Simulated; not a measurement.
Er III, 66 electrons, occupied as [Kr] 4d10 4f12.5 5s1.5 5p6 (fractional occupations, a model configuration). Method: scalar-relativistic Kohn-Sham, BLYP, spin-polarised, spherical densities, finite nucleus; open shells are filled with parallel spins first (spin-orbit coupling, left out, can overturn this in heavy ions); Fermi nuclear charge, rms radius 5.2516 fm; computed with a radial shooting solver on a logarithmic mesh with Libxc functionals.

Local quantities along the radius. ELF = 1/(1 + alpha^2) is the electron localisation function; alpha = (tau - tau_W)/tau_unif compares the Pauli kinetic energy density with that of the uniform gas (summed over spins); -r V(r) is the screened charge that the Kohn-Sham potential of spin up presents (atomic units). tau is taken from the large components.

r (bohr),ELF,alpha,-r V(r)
0.0007357,0.999,0.02332,67.77
0.0009734,0.999,0.02367,67.67
0.001288,0.999,0.02460,67.53
0.001704,0.999,0.02632,67.36
0.002255,0.999,0.02917,67.14
0.002983,0.999,0.03380,66.84
0.003947,0.998,0.04137,66.45
0.005181,0.997,0.05376,65.95
0.006855,0.994,0.07659,65.30
0.009071,0.986,0.1212,64.45
0.012,0.955,0.2167,63.38
0.01588,0.841,0.4348,62.04
0.02101,0.557,0.8910,60.36
0.0278,0.339,1.397,58.30
0.03678,0.407,1.207,55.82
0.04867,0.652,0.7311,52.88
0.06439,0.741,0.5912,49.41
0.0852,0.556,0.8932,45.39
0.1127,0.341,1.390,40.88
0.148,0.545,0.9143,36.19
0.1958,0.735,0.6001,31.10
0.2591,0.479,1.043,25.90
0.3428,0.266,1.662,20.73
0.4535,0.654,0.7267,15.90
0.6001,0.677,0.6912,11.53
0.794,0.408,1.205,8.172
1.051,0.352,1.356,5.826
1.39,0.533,0.9369,4.274
1.839,0.479,1.043,3.306
2.433,0.172,2.192,2.776
3.22,0.014,8.246,2.553
4.26,0.000,46.86,2.351

On this mesh the ELF has minima near r = 0.032, 0.11, 0.34, 0.91 bohr, which separate the shells, and maxima near 0.064 (0.74), 0.20 (0.74), 0.52 (0.72), 1.6 (0.55).

Timing: the run behind this needed 0.39 s of wall time on one thread of Arm Neoverse N1. The host was shared with other jobs, which can slow a run.
